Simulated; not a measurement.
Species: Ag. Configuration: [Kr] 4d9.75 5s1 6s0.25 (fractional occupations, a model configuration). Method: Dirac Kohn-Sham, PBE, spin-unpolarised, spherical densities, point nucleus; open shells are shared between the two j in proportion to 2j + 1; computed with a radial shooting solver on a logarithmic mesh with Libxc functionals.

Normalised radial functions P(r) = r R(r) (large component), r in bohr:

r,5s1/2,5p3/2
0.005604,0.0497,0.0024
0.007842,0.0603,0.0044
0.01089,0.0690,0.0078
0.01523,0.0722,0.0136
0.02115,0.0642,0.0225
0.02959,0.0380,0.0354
0.04108,-0.0084,0.0508
0.05749,-0.0693,0.0642
0.0798,-0.1145,0.0644
0.1117,-0.1008,0.0374
0.155,-0.0019,-0.0197
0.2169,0.1361,-0.0839
0.3011,0.1710,-0.0956
0.4214,0.0072,-0.0137
0.585,-0.2254,0.1127
0.8186,-0.2526,0.1638
1.136,0.0302,0.0597
1.59,0.4150,-0.1485
2.207,0.6223,-0.3424
3.089,0.5768,-0.4531
4.288,0.3711,-0.4467
6,0.1587,-0.3432
8.329,0.0427,-0.2076
11.66,0.0063,-0.0986
16.18,0.0004,-0.0285
22.64,0.0000,-0.0040
31.43,0.0000,-0.0002

5s1/2: eigenvalue -5.682 eV, 4 radial nodes at r = 0.0391, 0.156, 0.426, 1.11 bohr, <r> = 3.03 bohr, 90 % of the charge inside 4.61 bohr. 5p3/2 (empty): eigenvalue -1.539 eV, 3 radial nodes at r = 0.140, 0.437, 1.26 bohr, <r> = 4.99 bohr, 90 % of the charge inside 8.19 bohr.

The run behind this took 0.24 s of wall time on one thread (processor not recorded).
